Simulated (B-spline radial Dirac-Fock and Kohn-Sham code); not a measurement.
## Auger parameter of radium: the L3 level and its strongest L3-MM line

These are calculated numbers from a B-spline atomic structure program; the model is Dirac-Fock ΔSCF + Breit + QED. The modified Auger parameter α′ is the binding energy plus the kinetic energy of the Auger electron; it does not depend on the energy zero. For free ions it tends to fall with charge, since less charge screens the final holes.

```
            species           configuration  binding 2p3/2 (eV)  Auger line  kinetic (eV)  α′ (eV)
                 Ra                [Rn] 7s2             15452.3    M4M5 J=4        8976.8  24429.1
                Ra⁺                [Rn] 7s1             15458.4    M4M5 J=4        8969.5  24427.9
                Ra⁺                [Rn] 7p1             15459.7    M4M5 J=4        8968.3  24428.0
               Ra²⁺  [Xe] 4f14 5d10 6s2 6p6             15465.5    M4M5 J=4        8961.4  24426.9
Ra²⁺ (Watson 2.2 Å)  [Xe] 4f14 5d10 6s2 6p6             15452.4    M4M5 J=4        8974.5  24426.9
               Ra³⁺  [Xe] 4f14 5d10 6s2 6p5             15478.4    M4M5 J=4        8947.6  24426.0
               Ra⁴⁺  [Xe] 4f14 5d10 6s2 6p4             15492.1    M4M5 J=4        8933.0  24425.1
               Ra⁵⁺  [Xe] 4f14 5d10 6s2 6p3             15506.6    M4M5 J=4        8917.8  24424.4
               Ra⁶⁺  [Xe] 4f14 5d10 6s2 6p2             15521.7    M4M5 J=4        8902.0  24423.7
               Ra⁷⁺  [Xe] 4f14 5d10 6s2 6p1             15537.6    M4M5 J=4        8885.5  24423.1
```

Timing: 5 of the runs behind this needed 47 s to 1.7 min of wall time each (median 69 s), on one thread of various Arm Neoverse and Intel Xeon processors. The hosts were shared with other jobs, which can slow a run.
